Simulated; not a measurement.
Consider the redistribution: `F[SiH]([SiH3])[CH2][AlH2]` + `OBF` → `F[SiH](F)[SiH3]` + `OB[CH2][AlH2]`.

Calculated with an electronic-structure code (gas phase, PBE0-D4/def2-TZVP geometries, no zero-point term in ΔE). CCSD(T)/CBS is the MP2 limit (def2-TZVPP, def2-QZVPP) plus CCSD(T) − MP2 in def2-TZVPP, frozen cores. This one scheme is used for every species. DFT in def2-TZVPP. B3LYP here is the variant with VWN-RPA as its local correlation; programs differ in this. Each species was taken in one conformer, which may not be the lowest.

| level | ΔE (kJ/mol) | difference from CCSD(T)/CBS |
| --- | --- | --- |
| PBE-D4 | 15.8 | 12.4 |
| r2SCAN-D4 | 9.6 | 6.2 |
| PBE0-D4 | 14.5 | 11.1 |
| B3LYP-D4 | 3.2 | -0.2 |
| ωB97X-V | 4.5 | 1.1 |
| ωB97M-V | 8.3 | 4.9 |
| B2PLYP | -3.1 | -6.5 |
| r2SCAN | 8.0 | 4.6 |
| PBE0 | 8.8 | 5.4 |
| HF/def2-TZVPP | -17.2 | -20.6 |
| MP2/def2-TZVPP | 4.0 | 0.6 |
| SCS-MP2/def2-TZVPP | -1.5 | -4.9 |
| CCSD(T)/def2-TZVPP | 5.2 | 1.8 |
| HF/def2-QZVPP | -19.4 | -22.8 |
| HF/CBS(def2) | -19.8 | -23.2 |
| MP2/CBS(def2) | 2.1 | -1.3 |
| CCSD(T)/CBS | 3.4 | 0 |

Largest T1 diagnostic among the species: 0.013.

In def2-TZVPP, CCSD(T) changes the Hartree–Fock value by +22.5 kJ/mol (the triples alone add +4.2 kJ/mol) and MP2 changes it by +21.2 kJ/mol. The D4 term adds +10.3 kJ/mol with B3LYP and +5.7 kJ/mol with PBE0; it sums over pairs of atoms, weighted by their polarisabilities, and B3LYP, whose exchange is more repulsive, gets the larger term.

CCSD(T)/CBS has its own doubt, a few kJ/mol and more with outer-core shells, so smaller differences from it don't rank the levels.

Wall times of runs on species here (5 to 13 atoms): PBE-D4/def2-TZVPP single point (4 runs), 2.1 to 4.2 s each on 2 to 4 threads; B97M-V/def2-TZVPP single point (3 runs), 4.5 to 13 s each on 2 threads; MP2/def2-QZVPP single point (3 runs), 20 to 40 s each on 2 to 4 threads; PBE0-D4/def2-TZVP vibrational analysis (3 runs), 33 s to 2.6 min each on 2 threads. The processor was Arm Neoverse V1 (where recorded). Some hosts were shared with other jobs. The program was a development build.
